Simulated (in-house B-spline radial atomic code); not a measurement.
Ionisation energies along the 30-electron series, configuration [Ar] 3d10 4s2, as differences of self-consistent energies. Dirac energy differences include first-order Breit, QED and recoil terms. NIST's values go from ground level to ground level; the uncertainty of those that are theory runs from under 0.1 % in few-electron ions to several per cent in heavy many-electron ones. Computed with an all-electron radial atomic-structure program (B-spline basis): Dirac-Hartree-Fock, average of the configuration, finite nuclei.

```json
{"ion": "Yb40+", "configuration after": "[Ar] 3d10 4s1", "ionisation energy (eV)": "1977.3", "IE/(q+1)² (eV)": "1.1763", "-ε less Coulomb ΔSCF (eV)": "0.26585", "Breit and QED recoil part (eV)": "-2.5109", "tabulated value (eV)": "1978", "tabulated kind": "tabulated theory", "computed minus tabulated (eV)": "-1"}
{"ion": "Lu41+", "configuration after": "[Ar] 3d10 4s1", "ionisation energy (eV)": "2067.5", "IE/(q+1)² (eV)": "1.172", "-ε less Coulomb ΔSCF (eV)": "0.26835", "Breit and QED recoil part (eV)": "-2.6757", "tabulated value (eV)": "2067", "tabulated kind": "tabulated theory", "computed minus tabulated (eV)": "0"}
{"ion": "Hf42+", "configuration after": "[Ar] 3d10 4s1", "ionisation energy (eV)": "2159.9", "IE/(q+1)² (eV)": "1.1682", "-ε less Coulomb ΔSCF (eV)": "0.2709", "Breit and QED recoil part (eV)": "-2.8484", "tabulated value (eV)": "2159", "tabulated kind": "tabulated theory", "computed minus tabulated (eV)": "1"}
{"ion": "Ta43+", "configuration after": "[Ar] 3d10 4s1", "ionisation energy (eV)": "2254.6", "IE/(q+1)² (eV)": "1.1645", "-ε less Coulomb ΔSCF (eV)": "0.27352", "Breit and QED recoil part (eV)": "-3.0292", "tabulated value (eV)": "2254", "tabulated kind": "tabulated theory", "computed minus tabulated (eV)": "1"}
{"ion": "W44+", "configuration after": "[Ar] 3d10 4s1", "ionisation energy (eV)": "2351.5", "IE/(q+1)² (eV)": "1.1612", "-ε less Coulomb ΔSCF (eV)": "0.2762", "Breit and QED recoil part (eV)": "-3.2182", "tabulated value (eV)": "2354.5", "tabulated kind": "semi-empirical", "computed minus tabulated (eV)": "-3"}
{"ion": "Re45+", "configuration after": "[Ar] 3d10 4s1", "ionisation energy (eV)": "2450.6", "IE/(q+1)² (eV)": "1.1581", "-ε less Coulomb ΔSCF (eV)": "0.27894", "Breit and QED recoil part (eV)": "-3.4159", "tabulated value (eV)": "2450", "tabulated kind": "tabulated theory", "computed minus tabulated (eV)": "1"}
{"ion": "Os46+", "configuration after": "[Ar] 3d10 4s1", "ionisation energy (eV)": "2552.1", "IE/(q+1)² (eV)": "1.1553", "-ε less Coulomb ΔSCF (eV)": "0.28175", "Breit and QED recoil part (eV)": "-3.6223", "tabulated value (eV)": "2552", "tabulated kind": "tabulated theory", "computed minus tabulated (eV)": "0"}
{"ion": "Ir47+", "configuration after": "[Ar] 3d10 4s1", "ionisation energy (eV)": "2655.9", "IE/(q+1)² (eV)": "1.1527", "-ε less Coulomb ΔSCF (eV)": "0.28464", "Breit and QED recoil part (eV)": "-3.8382", "tabulated value (eV)": "2656", "tabulated kind": "tabulated theory", "computed minus tabulated (eV)": "0"}
{"ion": "Pt48+", "configuration after": "[Ar] 3d10 4s1", "ionisation energy (eV)": "2762.0", "IE/(q+1)² (eV)": "1.1503", "-ε less Coulomb ΔSCF (eV)": "0.2876", "Breit and QED recoil part (eV)": "-4.0635", "tabulated value (eV)": "2762", "tabulated kind": "tabulated theory", "computed minus tabulated (eV)": "0"}
{"ion": "Au49+", "configuration after": "[Ar] 3d10 4s1", "ionisation energy (eV)": "2870.5", "IE/(q+1)² (eV)": "1.1482", "-ε less Coulomb ΔSCF (eV)": "0.29064", "Breit and QED recoil part (eV)": "-4.2987", "tabulated value (eV)": "2870", "tabulated kind": "tabulated theory", "computed minus tabulated (eV)": "0"}
{"ion": "Hg50+", "configuration after": "[Ar] 3d10 4s1", "ionisation energy (eV)": "2981.4", "IE/(q+1)² (eV)": "1.1463", "-ε less Coulomb ΔSCF (eV)": "0.29376", "Breit and QED recoil part (eV)": "-4.5438", "tabulated value (eV)": "2981", "tabulated kind": "tabulated theory", "computed minus tabulated (eV)": "0"}
{"ion": "Tl51+", "configuration after": "[Ar] 3d10 4s1", "ionisation energy (eV)": "3094.8", "IE/(q+1)² (eV)": "1.1445", "-ε less Coulomb ΔSCF (eV)": "0.29696", "Breit and QED recoil part (eV)": "-4.7997", "tabulated value (eV)": "3094", "tabulated kind": "tabulated theory", "computed minus tabulated (eV)": "1"}
{"ion": "Pb52+", "configuration after": "[Ar] 3d10 4s1", "ionisation energy (eV)": "3210.6", "IE/(q+1)² (eV)": "1.143", "-ε less Coulomb ΔSCF (eV)": "0.30026", "Breit and QED recoil part (eV)": "-5.0663", "tabulated value (eV)": "3211", "tabulated kind": "tabulated theory", "computed minus tabulated (eV)": "0"}
{"ion": "Bi53+", "configuration after": "[Ar] 3d10 4s1", "ionisation energy (eV)": "3328.9", "IE/(q+1)² (eV)": "1.1416", "-ε less Coulomb ΔSCF (eV)": "0.30364", "Breit and QED recoil part (eV)": "-5.3442", "tabulated value (eV)": "3329", "tabulated kind": "tabulated theory", "computed minus tabulated (eV)": "0"}
{"ion": "Po54+", "configuration after": "[Ar] 3d10 4s1", "ionisation energy (eV)": "3449.8", "IE/(q+1)² (eV)": "1.1404", "-ε less Coulomb ΔSCF (eV)": "0.30713", "Breit and QED recoil part (eV)": "-5.6335", "tabulated value (eV)": "3450", "tabulated kind": "tabulated theory", "computed minus tabulated (eV)": "0"}
{"ion": "At55+", "configuration after": "[Ar] 3d10 4s1", "ionisation energy (eV)": "3573.2", "IE/(q+1)² (eV)": "1.1394", "-ε less Coulomb ΔSCF (eV)": "0.31072", "Breit and QED recoil part (eV)": "-5.9354", "tabulated value (eV)": "3573", "tabulated kind": "tabulated theory", "computed minus tabulated (eV)": "0"}
{"ion": "Rn56+", "configuration after": "[Ar] 3d10 4s1", "ionisation energy (eV)": "3699.2", "IE/(q+1)² (eV)": "1.1386", "-ε less Coulomb ΔSCF (eV)": "0.31439", "Breit and QED recoil part (eV)": "-6.2476", "tabulated value (eV)": "3699", "tabulated kind": "tabulated theory", "computed minus tabulated (eV)": "0"}
{"ion": "Fr57+", "configuration after": "[Ar] 3d10 4s1", "ionisation energy (eV)": "3827.9", "IE/(q+1)² (eV)": "1.1379", "-ε less Coulomb ΔSCF (eV)": "0.3182", "Breit and QED recoil part (eV)": "-6.5743", "tabulated value (eV)": "3828", "tabulated kind": "tabulated theory", "computed minus tabulated (eV)": "0"}
```

Run times: 36 timed runs behind this took 0.41 to 0.98 s of wall time each (median 0.58 s), on one thread (processor not recorded).
